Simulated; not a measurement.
Task: All-electron atom: Cf XCIII in [He] 2s2 2p2 (the NIST ground configuration). Method: non-relativistic Kohn-Sham, TPSS, spin-polarised, spherical densities, point nucleus; open shells are filled with parallel spins first (spin-orbit coupling, left out, can overturn this in heavy ions); meta-GGA in the generalised Kohn-Sham scheme; relativity is left out, which matters for an element this heavy; computed with a radial shooting solver on a logarithmic mesh with Libxc functionals. Some entries of the table are withheld. Estimate them.

| orbital | occ. | eigenvalue (eV) | <r^2> (bohr^2) | <r> (bohr) |
|---|---|---|---|---|
| 1s up | 1 | -126159.2 | (1) | 0.01539 |
| 1s down | 1 | -126103.1 | (2) | 0.01538 |
| 2s up | 1 | -30326.32 | 0.004563 | 0.06252 |
| 2s down | 1 | -30238.22 | 0.004577 | 0.06262 |
| 2p up | 2 | -30020.84 | 0.003308 | 0.05246 |
| 2p down | 0 | -29903.31 | 0.003322 | 0.05257 |

Result: 
(1) 1s up <r^2> (bohr^2): 0.0003162
(2) 1s down <r^2> (bohr^2): 0.0003159

The run behind this took 0.05 s (wall time) on one thread (processor not recorded).
